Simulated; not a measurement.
Reaction (isomerisation): `[SiH3]C#CS` → `C#C[SiH2]S`

Gas-phase electronic energies from the program, PBE0-D4/def2-TZVP geometries. CBS: MP2 limit from def2 TZ/QZ plus the TZ coupled-cluster correction, frozen cores. DFT in def2-TZVPP. HSE06 is defined as in plane-wave codes. One conformer a species, not always the lowest.

Problem. Is it downhill or uphill in electronic energy at CCSD(T)/CBS, and by how much? (Estimate.)

Solution. The calculation gave: Downhill: ΔE = -94.9 kJ/mol.

Problem. What do these levels give: BLYP-D4, r2SCANh-D4, HSE06-D4, B2PLYP, PBE-QIDH, revPBE, r2SCAN0, RPA@PBE/def2-TZVPP, HF/def2-SVP, MP2/def2-TZVPP, SCS-MP2/def2-QZVPP, HF/CBS(def2)? (Best estimate.)

Solution. Computed: BLYP-D4 -78.8, r2SCANh-D4 -85.4, HSE06-D4 -83.9, B2PLYP -85.4, PBE-QIDH -88.8, revPBE -76.6, r2SCAN0 -87.4, RPA@PBE/def2-TZVPP -86.3, HF/def2-SVP -91.4, MP2/def2-TZVPP -90.7, SCS-MP2/def2-QZVPP -91.8, HF/CBS(def2) -94.9 kJ/mol.

Largest T1 diagnostic among the species: 0.013.

Leaving LDA and LC-ωPBE aside and taking each functional with its dispersion term where it has one, the values, not all of them listed here, spread over 13.8 kJ/mol, from ωB97M-V to PBE-D4. LDA lies +3.9 kJ/mol from PBE without D4. From PBE to PBE0 (25 % exact exchange), in def2-TZVPP and without D4, ΔE moves by −6.4 kJ/mol. In def2-TZVPP, CCSD(T) changes the Hartree–Fock value by +3.8 kJ/mol (the triples alone add +1.8 kJ/mol) and MP2 changes it by +3.9 kJ/mol.

Wall times of runs on species here (8 atoms): BLYP-D4/def2-TZVPP single point (2 runs), 1.1 to 2.4 s each; PBE0-D4/def2-TZVPP single point (2 runs), 1.4 to 3.2 s each; wB97M-V/def2-TZVPP single point (2 runs), 4.3 to 13 s each; PBE0-D4/def2-TZVP vibrational analysis (2 runs), 60 s to 2 min each. They ran on 2 to 4 threads of Arm Neoverse V1 (where recorded). Some hosts were shared, so the times are rough. The program was a development build.
